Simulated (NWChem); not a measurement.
GaNH$_{6}$O$_{2}$; SMILES of its parts N.[OH][GaH][OH]

```xyz
10

Ga     0.1985    -0.1128    -0.3610
H      0.2703    -0.1945    -1.9278
O      1.1615     1.1427     0.5411
H      1.8190     0.7674     1.1332
O     -0.1193    -1.5980     0.6424
H      0.0488    -2.4289     0.1901
N     -1.5841     0.8522     0.1863
H     -2.0749     0.1966     0.7958
H     -2.2268     1.2010    -0.5224
H     -1.2387     1.6305     0.7517
```
Atoms are numbered in this order, from 1.

Computed with NWChem. Medium grid unless said otherwise, to which SCAN and Minnesota functionals are sensitive. Coordinates come from a PBE0/def2-SVP optimisation. Hybrids' shares of exact exchange are those that their runs print; pure functionals count as 0. The functionals differ in more than this share.

| row | share of exact exchange | orbital gap (eV) |
|---|---|---|
| PBE/def2-SVP | 0.00 | 5.39 |
| BP86/def2-SVP | 0.00 | 5.60 |
| B3LYP/def2-SVP | 0.20 | 7.30 |
| MN15/def2-SVP | 0.44 | withheld |
| M06-2X/def2-SVP | 0.54 | 10.28 |

**Question.** Fit a straight line of the last column on the one before it, predict the withheld value, and compare with the run.

**Answer.** 
1. Means of the 4 shown rows: x = 0.185, y = 7.143. Slope Σ(x − x̄)(y − ȳ)/Σ(x − x̄)² = 1.726/0.1947 = 8.864; intercept 5.503.
2. The shown rows scatter about the line by 0.076 (root mean square); the largest residual is -0.11, at PBE/def2-SVP.
3. At x = 0.44 (MN15/def2-SVP; inside the shown range) the line gives 9.40.
4. The run gives 9.76, +0.36 from the line, 4.8 times the scatter.
